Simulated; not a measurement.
The numbers below are computed, except where a source is named.
Task: Cm IV, configuration [Rn] 5f7. Code: a radial shooting solver on a logarithmic mesh with Libxc functionals. Model: scalar-relativistic Kohn-Sham, BLYP, spin-polarised, spherical densities, finite nucleus; open shells are filled with parallel spins first (spin-orbit coupling, left out, can overturn this in heavy ions); Fermi nuclear charge, rms radius 5.8153 fm. Some entries of the table are withheld. Estimate them.

| orbital | occ. | eigenvalue (hartree) | <1/r> (bohr^-1) |
|---|---|---|---|
| 1s down | 1 | -4730.966 | 132.6 |
| 1s up | 1 | -4730.966 | 132.6 |
| 2s up | 1 | -900.1881 | 31.29 |
| 2s down | 1 | -900.1872 | 31.29 |
| 2p up | 3 | -736.8892 | 25.51 |
| 2p down | 3 | -736.8883 | 25.51 |
| 3s up | 1 | -231.1585 | 11.49 |
| 3s down | 1 | -231.1276 | 11.49 |
| 3p up | 3 | -186.2696 | 9.879 |
| 3p down | 3 | -186.2371 | 9.880 |
| 3d up | 5 | -149.7274 | 9.118 |
| 3d down | 5 | -149.7019 | 9.119 |
| 4s up | 1 | -61.08850 | 5.030 |
| 4s down | 1 | -61.06849 | 5.029 |
| 4p up | 3 | -46.44265 | 4.376 |
| 4p down | 3 | -46.42600 | 4.376 |
| 4d up | 5 | -32.54991 | 3.952 |
| 4d down | 5 | -32.53143 | 3.952 |
| 4f up | 7 | -18.15220 | 3.613 |
| 4f down | 7 | -18.12266 | 3.613 |
| 5s up | 1 | -14.62640 | 2.299 |
| 5s down | 1 | -14.52890 | 2.308 |
| 5p up | 3 | -10.00922 | 1.970 |
| 5p down | 3 | -9.88322 | 1.979 |
| 5d up | 5 | -5.37384 | 1.648 |
| 5d down | 5 | -5.22416 | 1.655 |
| 6s up | 1 | -2.98163 | 0.9914 |
| 6s down | 1 | -2.84599 | 0.9788 |
| 6p up | 3 | -1.85589 | 0.7871 |
| 6p down | 3 | -1.75667 | 0.7689 |
| 5f up | 7 | -1.17475 | 1.110 |
| 5f down | 0 | -1.02931 | 1.088 |
| 7s up | 0 | -0.87288 | 0.4110 |
| 6d up | 0 | -0.86824 | (1) |
| 7s down | 0 | -0.84887 | 0.4019 |
| 6d down | 0 | -0.82283 | (2) |

Result: 
(1) 6d up <1/r> (bohr^-1): 0.5261
(2) 6d down <1/r> (bohr^-1): 0.5034

Run time: the calculation behind this took 0.46 s of wall time on one thread (processor not recorded).
